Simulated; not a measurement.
Np XXVI, 68 electrons, occupied as [Xe] 4f14. Method: scalar-relativistic Kohn-Sham, r2SCAN, spin-polarised, spherical densities, finite nucleus; meta-GGA in the generalised Kohn-Sham scheme; Fermi nuclear charge, rms radius 5.7436 fm; computed with a radial shooting solver on a logarithmic mesh with Libxc functionals.

Normalised radial functions P(r) = r R(r), r in bohr:

r               4d      4f
0.000803    0.0000  0.0000
0.0009127   0.0000  0.0000
0.001046    0.0001  0.0000
0.001198    0.0001  0.0000
0.001362    0.0001  0.0000
0.00156     0.0002  0.0000
0.001773    0.0003  0.0000
0.002031    0.0004  0.0000
0.002309    0.0006  0.0000
0.002645    0.0008  0.0000
0.00303     0.0012  0.0000
0.003444    0.0016  0.0000
0.003946    0.0023  0.0000
0.004485    0.0032  0.0000
0.005138    0.0046  0.0000
0.005886    0.0065  0.0001
0.00669     0.0091  0.0001
0.007665    0.0129  0.0002
0.008711    0.0179  0.0002
0.009981    0.0253  0.0004
0.01143     0.0355  0.0007
0.013       0.0487  0.0011
0.01489     0.0676  0.0017
0.01692     0.0915  0.0027
0.01939     0.1252  0.0043
0.02204     0.1666  0.0067
0.02525     0.2232  0.0106
0.02892     0.2951  0.0167
0.03287     0.3784  0.0253
0.03766     0.4844  0.0390
0.0428      0.5994  0.0579
0.04904     0.7342  0.0870
0.05618     0.8737  0.1288
0.06386     0.9975  0.1832
0.07316     1.1028  0.2615
0.08315     1.1561  0.3585
0.09526     1.1382  0.4897
0.1083      1.0284  0.6411
0.124       0.7948  0.8297
0.1421      0.4374  1.0402
0.1615      0.0035  1.2468
0.1851     -0.5207  1.4578
0.2103     -1.0173  1.6279
0.241      -1.4757  1.7552
0.2761     -1.7917  1.8048
0.3138     -1.9159  1.7675
0.3595     -1.8542  1.6380
0.4086     -1.6416  1.4441
0.4681     -1.3106  1.1864
0.5363     -0.9449  0.9076
0.6095     -0.6292  0.6561
0.6983     -0.3647  0.4262
0.7936     -0.1937  0.2586
0.9093     -0.0857  0.1355
1.033      -0.0342  0.0651
1.184      -0.0107  0.0256
1.356      -0.0027  0.0084
1.542      -0.0006  0.0024
1.766      -0.0001  0.0005
2.007      0.0000  0.0001
2.3        0.0000  0.0000

4d: eigenvalue -1369.8 eV, 1 radial node at r = 0.162 bohr, <r> = 0.348 bohr, 90 % of the charge inside 0.513 bohr. 4f: eigenvalue -1000.7 eV, 0 radial nodes, <r> = 0.340 bohr, 90 % of the charge inside 0.522 bohr.

The run behind this took 0.33 s of wall time on one thread (processor not recorded).
